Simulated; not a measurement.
Species: Pb2+. Configuration: [Xe] 4f14 5d9.5 6s2 6d0.5 (fractional occupations, a model configuration). Method: scalar-relativistic Kohn-Sham, SCAN, spin-polarised, spherical densities, finite nucleus; open shells are filled with parallel spins first (spin-orbit coupling, left out, can overturn this in heavy ions); meta-GGA in the generalised Kohn-Sham scheme; Fermi nuclear charge, rms radius 5.5012 fm; computed with a radial shooting solver on a logarithmic mesh with Libxc functionals.

Unscreened Slater integrals over Kohn-Sham orbitals (hartree). They are taken over the spin-up orbitals.

integral,value
"F0(6d,6d)",0.20511
"F2(6d,6d)",0.11161
"F4(6d,6d)",0.074976
"F0(6d,6s)",0.25111
"G2(6d,6s)",0.040403
"F0(6d,5d)",0.26264
"F2(6d,5d)",0.047531
"F4(6d,5d)",0.019116
"G0(6d,5d)",0.010040
"G2(6d,5d)",0.012483
"G4(6d,5d)",0.010193
"F0(6d,5p)",0.26704
"F2(6d,5p)",0.036431
"G1(6d,5p)",0.017776
"G3(6d,5p)",0.012493
"F0(6s,6s)",0.42377
"F0(6s,5d)",0.49876
"G2(6s,5d)",0.10588
"F0(6s,5p)",0.52020
"G1(6s,5p)",0.040620
"F0(5d,5d)",0.71007
"F2(5d,5d)",0.37126
"F4(5d,5d)",0.24792
"F0(5d,5p)",0.79418
"F2(5d,5p)",0.40168
"G1(5d,5p)",0.48970
"G3(5d,5p)",0.30500
"F0(5p,5p)",0.92267
"F2(5p,5p)",0.49859

Derived for the open shells (J is the average intra-shell exchange parameter used in DFT+U). 5d: Racah B = F2/49 - 5 F4/441 = 0.004766 hartree, C = 35 F4/441 = 0.01968 hartree, C/B = 4.13, F4/F2 = 0.668, J = (F2 + F4)/14 = 0.04423 hartree. 6d: Racah B = F2/49 - 5 F4/441 = 0.001428 hartree, C = 35 F4/441 = 0.005950 hartree, C/B = 4.17, F4/F2 = 0.672, J = (F2 + F4)/14 = 0.01333 hartree.

The run behind this took 0.33 s of wall time on one thread (processor not recorded).
